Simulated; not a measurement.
All-electron atom: Bk in [Rn] 5f9 7s2.

Calculated with a radial shooting solver on a logarithmic mesh with Libxc functionals: non-relativistic Kohn-Sham, PBE, spin-unpolarised, spherical densities, point nucleus; relativity is left out, which matters for an element this heavy.

Energy parts (eV):
| part | energy |
|---|---|
| total | -791975.78 |
| kinetic | 791823.97 |
| electron-nucleus | -1879243.90 |
| Hartree | 308371.65 |
| exchange-correlation | -12927.51 |

Orbitals (lengths in bohr, moments of r in powers of bohr; r(max) is where P^2 peaks; r(90%) holds 90 % of the orbital's charge):
orbital  occ.  eigenvalue (eV)      <r^2>  r(90%)   r(max)      <r>
1s          2        -112131.1  0.0003244  0.0277  0.01035  0.01558
2s          2        -19655.25   0.004961  0.0996  0.05591  0.06509
2p          6        -19051.43   0.003637  0.0884  0.04324  0.05485
3s          2        -5035.810    0.02965   0.235   0.1506   0.1614
3p          6        -4736.958    0.02697   0.227   0.1409   0.1528
3d         10        -4178.600    0.02030   0.203   0.1096   0.1321
4s          2        -1301.737     0.1307   0.485   0.3262   0.3411
4p          6        -1161.113     0.1305   0.488   0.3224   0.3396
4d         10        -898.2004     0.1277   0.491   0.3091   0.3337
4f         14        -531.7558     0.1163   0.485   0.2594   0.3166
5s          2        -281.6135     0.5378   0.977   0.6613   0.6942
5p          6        -225.3149     0.5817    1.02   0.6786   0.7204
5d         10        -125.9264     0.7103    1.15   0.7209   0.7914
6s          2         -37.2453      2.806    2.26    1.429    1.584
6p          6         -22.1046      3.647    2.61    1.571    1.797
5f          9         -11.2296      1.534    1.78   0.8573    1.122
7s          2          -3.2820      25.17    6.91    4.070    4.720

The highest occupied level is 7s at -3.282 eV. The density falls to 0.001 e/bohr^3 at r = 5.47 bohr. Virial ratio -V/T = 2.00019. The electron density at the nucleus is 6.6e+05 e/bohr^3. For comparison, the ionisation energy in NIST's Atomic Spectra Database is 6.198 eV (measured). In exact Kohn-Sham theory the highest level is minus the ionisation energy, but local and semilocal functionals leave it too shallow, through self-interaction and a potential that decays too fast; potentials with the right tail come closer.

Beside tabulated values, note that spin-unpolarised runs miss the spin-polarisation part of the exchange energy of open shells.

Run time: the run behind this took 0.11 s of wall time on one thread (processor not recorded).
